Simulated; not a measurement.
Question: Species: Ra2+. Configuration: [Rn]. Method: scalar-relativistic Kohn-Sham, PBEsol, spin-polarised, spherical densities, finite nucleus; Fermi nuclear charge, rms radius 5.7211 fm; hard spherical wall at 2 bohr; computed with a radial shooting solver on a logarithmic mesh with Libxc functionals. Some entries of the table are withheld. Estimate them.

| orbital | occ. | eigenvalue (Ry) | <r^2> (bohr^2) |
|---|---|---|---|
| 1s | 2 | -7645.660 | 0.0002965 |
| 2s | 2 | (1) | (2) |
| 2p | 6 | -1181.376 | 0.003898 |
| 3s | 2 | -344.7976 | 0.02856 |
| 3p | 6 | -282.8215 | 0.03015 |
| 3d | 10 | -225.1250 | 0.02504 |
| 4s | 2 | -81.76393 | 0.1338 |
| 4p | 6 | -61.50373 | 0.1550 |
| 4d | 10 | -39.80387 | 0.1712 |
| 4f | 14 | (3) | 0.1805 |
| 5s | 2 | -14.71800 | 0.6171 |
| 5p | 6 | -8.83959 | 0.7903 |
| 5d | 10 | -2.35253 | 1.064 |
| 6s | 2 | 1.47140 | 1.694 |
| 5f | 0 | 4.02739 | 1.422 |
| 6p | 6 | 4.43263 | 1.743 |
| 6d | 0 | 8.83281 | 1.696 |
| 7s | 0 | 17.58360 | 1.690 |

Answer: 
(1) 2s eigenvalue (Ry): -1401.894
(2) 2s <r^2> (bohr^2): 0.004456
(3) 4f eigenvalue (Ry): -16.33799

The calculation behind this took 0.29 s of wall time on one thread (processor not recorded).
